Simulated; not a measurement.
# Redistribution: C3H9B + C2H8InN → BH(CH3)2 + C3H10InN

Gas-phase species: C3H9B `CBCC`, singlet; C2H8InN `C[N](C)[InH2]`, singlet; BH(CH3)2, singlet; C3H10InN `CC[N](C)[InH2]`, singlet. The partners trade CH3 for H; both sit on C, so the bond types are kept.

Shapes, held fixed at every level: PBE0-D4/def2-TZVP. Flexible molecules stand in one conformer, not always the lowest. Programs: an electronic-structure code. The zero-point and thermal change to 298 K, harmonic and unscaled (PBE0-D4/def2-TZVP), is -0.8 kJ/mol.

| level | kind | ΔH(298 K) (kJ/mol) | less CCSD(T)/def2-TZVPP |
| --- | --- | --- | --- |
| B3LYP-D4/def2-TZVPP | global hybrid | -14.3 | +2.1 |
| BHLYP-D4/def2-TZVPP | global hybrid | -14.8 | +1.6 |
| PBE0-D4/def2-TZVPP | global hybrid | -15.0 | +1.4 |
| wB97M-V/def2-TZVPP | range-separated hybrid | -15.8 | +0.6 |
| MP2/def2-TZVPP | perturbation theory | -17.5 | -1.1 |
| CCSD/def2-TZVPP | coupled cluster or CI | -15.2 | +1.2 |
| CCSD(T)/def2-TZVPP | coupled cluster or CI | -16.4 | 0.0 |

The highest level, CCSD(T)/def2-TZVPP, gives ΔH(298 K) = -16.4 kJ/mol; the levels span -17.5 to -14.3. The column of differences is taken from that level and isn't an error. No measured value is set beside it here. For atoms past krypton def2 sets carry core potentials with scalar relativity. Outer-core shells of In are correlated, in sets that cover them unevenly.

Time and hardware: 24 timed runs behind this (inputs of 10 to 15 atoms) took 2.5 s to 6.5 min of wall time each (median 7.3 s), on 2 to 8 threads of Arm Neoverse V2 (where recorded). Some hosts were shared with other jobs. The program was a development build.
